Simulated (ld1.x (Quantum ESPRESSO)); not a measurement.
## PBE RRKJ dataset for uranium, fully relativistic all-electron reference.

U, norm-conserving RRKJ (Kleinman–Bylander form), made with ld1.x (Quantum ESPRESSO) 7.5 (PBE, fully relativistic). Core [Xe] 4f14 5d10, reference 5f3 6s2 6p6 6d1 7s2 7p0. Waves: 6s (bound): rc 1.60 bohr; 6d (bound): rc 3.25 bohr; 5f (bound): rc 1.25 bohr; 6p (bound): rc 2.20 bohr. Local part: the p channel. Core correction: Bessel-smoothed model core inside 1.00 bohr.

Open shells are filled in proportion to 2j + 1 (rel_dist='average').

Occupied shells without a wave of their own: 7s. They enter only through the test configuration that unscreens the potential, and ld1.x also counts them in the model core charge.

All-electron outer shells of the reference configuration (PBE, scalar-relativistic, ld1.x):

```tsv
shell	level (eV)	outermost node (bohr)	outermost maximum (bohr)
5p	-207.22	0.41	0.71
5d	-98.98	0.43	0.80
6s	-47.86	0.78	1.35
6p	-23.24	0.89	1.61
7s	-4.23	1.75	3.50
5f	-3.34	0.44	1.05
6d	-2.33	1.07	2.41
7p	-1.15	2.22	4.97
```

Problem. Does this generation succeed?

Solution. No. ld1.x (Quantum ESPRESSO) 7.5 stopped with "compute_chi: n is too large": the Bessel-function wave could not be built (negative determinant in compute_phi), and the routine for χ then failed on it.

Run time: the calculation behind this lasted 0.19 s of wall time on one thread (processor not recorded).
